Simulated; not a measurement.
Geometry optimisation, DFT PBE, scalar-relativistic, plane waves, PAW.

Input file:

```yaml
crystal:
  lattice:
    - [7.67918, 0.0, 0.0]
    - [0.0, 7.67918, 0.0]
    - [0.0, 0.0, 17.2555]
  atoms:
    - { symbol: H, position: [0.40939201, 0.0, 0.05795254] }
    - { symbol: H, position: [0.09060797, 0.0, 0.05795254] }
    - { symbol: H, position: [0.90939198, 0.0, 0.05795254] }
    - { symbol: H, position: [0.59060795, 0.0, 0.05795254] }
    - { symbol: H, position: [0.40939201, 0.49999998, 0.05795254] }
    - { symbol: H, position: [0.09060797, 0.49999998, 0.05795254] }
    - { symbol: H, position: [0.90939198, 0.49999998, 0.05795254] }
    - { symbol: H, position: [0.59060795, 0.49999998, 0.05795254] }
    - { symbol: Si, position: [0.24999999, 0.0, 0.10811046] }
    - { symbol: Si, position: [0.74999997, 0.0, 0.10811046] }
    - { symbol: Si, position: [0.24999999, 0.49999998, 0.10811046] }
    - { symbol: Si, position: [0.74999997, 0.49999998, 0.10811046] }
    - { symbol: Si, position: [0.24999999, 0.24999999, 0.18678103] }
    - { symbol: Si, position: [0.74999997, 0.24999999, 0.18678103] }
    - { symbol: Si, position: [0.24999999, 0.74999997, 0.18678103] }
    - { symbol: Si, position: [0.74999997, 0.74999997, 0.18678103] }
    - { symbol: Si, position: [0.0, 0.24999999, 0.2654516] }
    - { symbol: Si, position: [0.49999998, 0.24999999, 0.2654516] }
    - { symbol: Si, position: [0.0, 0.74999997, 0.2654516] }
    - { symbol: Si, position: [0.49999998, 0.74999997, 0.2654516] }
    - { symbol: Si, position: [0.0, 0.0, 0.34412216] }
    - { symbol: Si, position: [0.49999998, 0.0, 0.34412216] }
    - { symbol: Si, position: [0.0, 0.49999998, 0.34412216] }
    - { symbol: Si, position: [0.49999998, 0.49999998, 0.34412216] }
    - { symbol: Si, position: [0.24999999, 0.09690689, 0.42047463] }
    - { symbol: Si, position: [0.74999997, 0.09690689, 0.42047463] }
    - { symbol: Si, position: [0.24999999, 0.40309309, 0.39961172] }
    - { symbol: Si, position: [0.74999997, 0.40309309, 0.39961172] }
    - { symbol: O, position: [0.58333331, 0.30103102, 0.45814378], spin: 1.0 }
magnetization:
  spin_polarized: true
basis:
  ecutwfc: 420.0
kpoints:
  mp_grid: { grid: [2, 2, 1] }
hamiltonian:
  xc: pbe
  pseudopotentials: { kind: paw, paw: { folder: soft_1 } }
scf:
  occupations: { method: fermi_dirac, width: 0.05 }
  lower_state_search: "off"
relax:
  f_tol: 0.03
  max_steps: 60
  adjacent_minimum: "off"
  constraints: [{ sites: [0, 1, 2, 3, 4, 5, 6, 7, 8, 9, 10, 11] }]
```

Run as:

```bash
$ dft run input.yaml --threads 2 --pin off --max-ram 5120MiB --backend cpu --events-out ev --progress --plain --runs-dir out
```

Task: Where does it end, and by what steps?

Result: The forces met the threshold. The force dipped under the threshold on the way, but the program's further checks kept it going. Limits of this set-up: coarse k mesh, thin slab, slab without dipole correction. After 11 steps the energy has fallen by 2.830 eV; O29 moved furthest, 1.39 Å.

```tsv
step	energy less start (eV)	largest force component (eV/Å)	accepted
0	0.0000	2.002	yes
1	-0.7313	2.212	yes
2	-1.4037	1.971	yes
3	-1.9135	1.420	yes
4	-2.3008	1.019	yes
5	-2.5910	0.688	yes
6	-2.7534	0.302	yes
7	-2.8176	0.123	yes
8	-2.8238	0.111	yes
9	-2.8288	0.075	yes
10	-2.8296	0.022	yes
11	-2.8296	0.022	yes
```

```xyz
29
Lattice="7.6792 0.0000 0.0000 0.0000 7.6792 0.0000 0.0000 0.0000 17.2555" Properties=species:S:1:pos:R:3
H 3.144 0.000 1.000
H 0.696 0.000 1.000
H 6.983 0.000 1.000
H 4.535 0.000 1.000
H 3.144 3.840 1.000
H 0.696 3.840 1.000
H 6.983 3.840 1.000
H 4.535 3.840 1.000
Si 1.920 0.000 1.865
Si 5.759 0.000 1.865
Si 1.920 3.840 1.865
Si 5.759 3.840 1.865
Si 1.919 1.920 3.154
Si 5.760 1.921 3.187
Si 1.919 5.752 3.245
Si 5.759 5.763 3.289
Si 0.016 1.880 4.501
Si 3.823 1.879 4.497
Si 0.031 5.785 4.675
Si 3.807 5.784 4.674
Si 0.157 0.072 6.007
Si 3.684 0.072 6.005
Si 0.038 3.784 5.962
Si 3.797 3.781 5.957
Si 1.921 0.499 7.562
Si 5.759 0.638 6.900
Si 1.917 2.689 6.739
Si 5.757 2.895 6.814
O 5.759 1.845 8.171
```

Whether the end is a true minimum wasn't checked by a vibrational analysis.

Time of the run: 7.6 min on 2 threads of Arm Neoverse V1 (shared host), peak memory 1.6 GiB.
